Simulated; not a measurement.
Reactions of `[SiH3]B1CN1`.

Gas-phase electronic energies from the program, PBE0-D4/def2-TZVP geometries. CBS: MP2 limit from def2 TZ/QZ plus the TZ coupled-cluster correction, frozen cores. This one scheme is used for every species. Functionals use def2-TZVPP. B3LYP here is the variant with VWN-RPA as its local correlation; programs differ in this. Elements past krypton have def2 core potentials. For In, Te outer-core shells are correlated without core-valence functions, which leaves a few kJ/mol of doubt a bond. One conformer a species, not always the lowest. Close contacts that the SMILES don't draw, and that count in the energies: Cl···Al 2.53 Å in `[AlH2][SiH2][SiH2]Cl`.

```
                                                                       reaction  CCSD(T)/CBS(def2) (kcal/mol)
                `[SiH3]B1CN1` + `B[Si](C)(C)F` → `B[Si](C)(F)[SiH3]` + `CB1CN1`                             ?
                    `[SiH3]B1CN1` + `CNB[SiH3]` → `CN([SiH3])B[SiH3]` + `B1CN1`                             ?
                          `[SiH3]B1CN1` + `CSB(O)F` → `CSB(F)[SiH3]` + `OB1CN1`                          11.6
                      `[SiH3]B1CN1` + `CCB(Cl)Cl` → `ClB(Cl)B1CN1` + `CC[SiH3]`                           4.0
`[SiH3]B1CN1` + `[AlH2][SiH2][SiH2]Cl` → `Cl[SiH2]B1CN1` + `[AlH2][SiH2][SiH3]`                             ?
           `[SiH3]B1CN1` + `C[CH2][AlH][OH]` → `C[CH2][AlH][O][SiH3]` + `B1CN1`                         -26.6
            `[SiH3]B1CN1` + `ClC[SiH2][TeH]` → `Cl[SiH2]B1CN1` + `C[SiH2][TeH]`                         -39.7
                              `[SiH3]B1CN1` + `[InH3]` → `[InH2][B]1CN1` + SiH₄                          -4.4
                    `[SiH3]B1CN1` + `BOC[SiH3]` → `BOC([SiH3])[SiH3]` + `B1CN1`                           1.9
                        `[SiH3]B1CN1` + `OB(Cl)CF` → `FCB(Cl)O[SiH3]` + `B1CN1`                         -24.1
```

**Question.** Fill in the missing values. (Estimate.)

**Answer.** The program gave: `[SiH3]B1CN1` + `B[Si](C)(C)F` → `B[Si](C)(F)[SiH3]` + `CB1CN1`: 0.0 kcal/mol; `[SiH3]B1CN1` + `CNB[SiH3]` → `CN([SiH3])B[SiH3]` + `B1CN1`: -7.2 kcal/mol; `[SiH3]B1CN1` + `[AlH2][SiH2][SiH2]Cl` → `Cl[SiH2]B1CN1` + `[AlH2][SiH2][SiH3]`: +5.4 kcal/mol.

Largest T1 diagnostic: 0.015, for `[InH2][B]1CN1`.

Wall times of runs on species here (4 to 15 atoms): PBE0-D4/def2-TZVPP single point (27 runs), 0.45 to 5.5 s each; PBE0-D4/def2-TZVP relaxation (27 runs), 2 to 64 s each; CCSD(T)/def2-TZVPP single point (27 runs), 1 s to 17 min each; PBE0-D4/def2-TZVP vibrational analysis (21 runs), 9 s to 3.8 min each. They ran on 2 to 4 threads of various AMD EPYC, Arm Neoverse and Intel Xeon processors (where recorded). Some hosts were shared with other jobs. The program was a development build.
